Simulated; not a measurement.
`CO[CH2][ZnH]` + CH₃NH₂ → `C[NH][ZnH]` + `COC` at 500 K and 1 bar (ligand exchange at a Zn–C bond).

Computed with an electronic-structure code on PBE0-D4/def2-TZVP structures; ΔE is electronic, products minus reactants. CBS: MP2 limit from def2 TZ/QZ plus the TZ coupled-cluster correction, frozen cores. Scalar relativity is left out up to krypton. Each species was taken in one conformer, which may not be the lowest.

```tsv
species	CCSD(T)/CBS energy (Eh)	H − E (kJ/mol)	S (J/(mol·K))
`CO[CH2][ZnH]`	-1933.21491	237.0	380.4
CH₃NH₂	-95.75281	191.8	270.3
`C[NH][ZnH]`	-1874.12279	190.1	349.9
`COC`	-154.86276	238.9	303.2
```

H − E and S are ideal-gas, rigid-rotor, harmonic terms from PBE0-D4/def2-TZVP, for one conformer and one mirror image of each species. 1 Eh = 2625.50 kJ/mol, R = 8.31446 J/(mol·K).

By hand: ΔE, ΔH, ΔS and ΔG.

ΔE = (-1874.12279) + (-154.86276) − (-1933.21491) − (-95.75281) = -0.01783 Eh = -46.8 kJ/mol. Δ(H − E) = 190.1 + 238.9 − 237.0 − 191.8 = 0.2, so ΔH = -46.6 kJ/mol. ΔS = 349.9 + 303.2 − 380.4 − 270.3 = 2.4 J/(mol·K). ΔG = -46.6 − 500 × (2.4)/1000 = -47.8 kJ/mol.

By hand: the equilibrium constant, and the temperature at which ΔG would vanish if ΔH and ΔS stayed fixed.

log₁₀ K = −ΔG/(RT ln 10) = 5.0. ΔH and −TΔS have one sign here, so there is no such temperature.

The number of gas molecules stays the same, so ΔS is small and ΔH decides. A doubt of 5 kJ/mol in ΔE shifts log₁₀ K by 0.5 here. Other conformers and mirror images would add mixing entropy, several J/(mol·K) or more a flexible species. These are equilibria of isolated gas molecules and say nothing of rates. Largest T1 diagnostic: 0.015 (customary marks: 0.02 for closed shells, 0.045 for open ones).

ΔS is within the doubt of such terms, so its sign, and with it that verdict, could turn.

Wall-clock times of runs on species here (7 to 10 atoms): PBE0-D4/def2-TZVP relaxation (4 runs), 4.4 to 25 s each; PBE0-D4/def2-TZVP vibrational analysis (4 runs), 25 to 98 s each. They ran on 2 to 4 threads of various Arm Neoverse and Intel Xeon processors (where recorded). Some hosts were shared, and the program was a development build.
